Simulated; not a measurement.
Reactions of CH5FO2Zr, SMILES `[CH3][Zr]([OH])([OH])[F]`.

Isolated molecules relaxed with PBE0-D4/def2-TZVP; ΔE leaves out vibrations. CCSD(T)/CBS is the MP2 limit (def2-TZVPP, def2-QZVPP) plus CCSD(T) − MP2 in def2-TZVPP, frozen cores. This one scheme is used for every species. Elements past krypton have def2 core potentials. For I, Se, Zr outer-core shells are correlated without core-valence functions, which leaves a few kJ/mol of doubt a bond. Scalar relativity is left out up to krypton. One conformer a species, not always the lowest.

| reaction | CCSD/CBS(def2) (kJ/mol) | MP2/CBS(def2) (kJ/mol) |
| --- | --- | --- |
| `[CH3][Zr]([OH])([OH])[F]` + H₂O → `[OH][Zr]([OH])([OH])[F]` + CH₄ | -172 | -174 |
| `[CH3][Zr]([OH])([OH])[F]` + H₂O → `[CH3][Zr]([OH])([OH])[OH]` + H–F | 51 | 47 |
| `[CH3][Zr]([OH])([OH])[F]` + H–F → `[OH][Zr]([OH])([F])[F]` + CH₄ | -222 | -221 |
| `[CH3][Zr]([OH])([OH])[F]` + H₂Se → `[OH][Zr]([OH])([F])[SeH]` + CH₄ | -150 | -159 |
| `[CH3][Zr]([OH])([OH])[F]` + NH₃ → `[CH3][Zr]([NH2])([OH])[OH]` + H–F | 120 | 115 |
| `[CH3][Zr]([OH])([OH])[F]` + NH₃ → `[NH2][Zr]([OH])([OH])[F]` + CH₄ | -104 | -106 |
| `[CH3][Zr]([OH])([OH])[F]` + HI → `[OH][Zr]([OH])([F])[I]` + CH₄ | -204 | -218 |
| `[CH3][Zr]([OH])([OH])[F]` + H₂S → `[OH][Zr]([OH])([F])[SH]` + CH₄ | -139 | -148 |
| `[CH3][Zr]([OH])([OH])[F]` + H–F → `[CH3][Zr]([OH])([F])[F]` + H₂O | -46 | -43 |
| `[CH3][Zr]([OH])([OH])[F]` + NH₃ → `[CH3][Zr]([NH2])([OH])[F]` + H₂O | 70 | 69 |

(1) Give the CCSD(T)/CBS values in the same order. (Estimate.)

Largest T1 diagnostic: 0.017, for `[OH][Zr]([OH])([F])[SH]`.

## Answers

(1) The calculation gave: -170, 50, -220, -152, 118, -103, -205, -142, -46, 69 kJ/mol.

Wall-clock times of runs on species here (2 to 12 atoms): PBE0-D4/def2-TZVPP single point (18 runs), 0.15 to 5.5 s each on 2 to 4 threads, plus one NVIDIA H100 GPU for one of the runs; PBE0-D4/def2-TZVP vibrational analysis (17 runs), 0.8 s to 2.7 min each on 2 to 4 threads, plus one NVIDIA H100 GPU for 2 of the runs. They ran on various AMD EPYC, Arm Neoverse and Intel Xeon processors (where recorded). Some hosts and some GPUs were shared, and the program was a development build.
